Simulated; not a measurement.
Reaction (ligand exchange at the Si–C bond): `BN[SiH2]C` + CH₃OH → `BN[SiH2]OC` + CH₄

Computed with an electronic-structure code on PBE0-D4/def2-TZVP structures; ΔE is electronic, products minus reactants. CBS: MP2 limit from def2 TZ/QZ plus the TZ coupled-cluster correction, frozen cores. This one scheme is used for every species. DFT in def2-TZVPP. Each species was taken in one conformer, which may not be the lowest.

```tsv
species	r2SCAN energy (Eh)
`BN[SiH2]C`	-412.02714
CH₃OH	-115.70575
`BN[SiH2]OC`	-487.27289
CH₄	-40.50087
```

Q: Work out ΔE.

A: ΔE = (-487.27289) + (-40.50087) − (-412.02714) − (-115.70575) = -0.04087 Eh = -107.3 kJ/mol. CCSD(T)/CBS gives -106.6 kJ/mol.

Largest T1 diagnostic among the species: 0.012.

In def2-TZVPP, CCSD(T) changes the Hartree–Fock value by +12.2 kJ/mol (the triples alone add +1.0 kJ/mol) and MP2 changes it by +9.6 kJ/mol.

Wall times of runs on species here: PBE0-D4/def2-TZVP vibrational analysis (3 runs), 1.7 s to 3.8 min each. They ran on 2 threads (processor not recorded). Development build of the program.
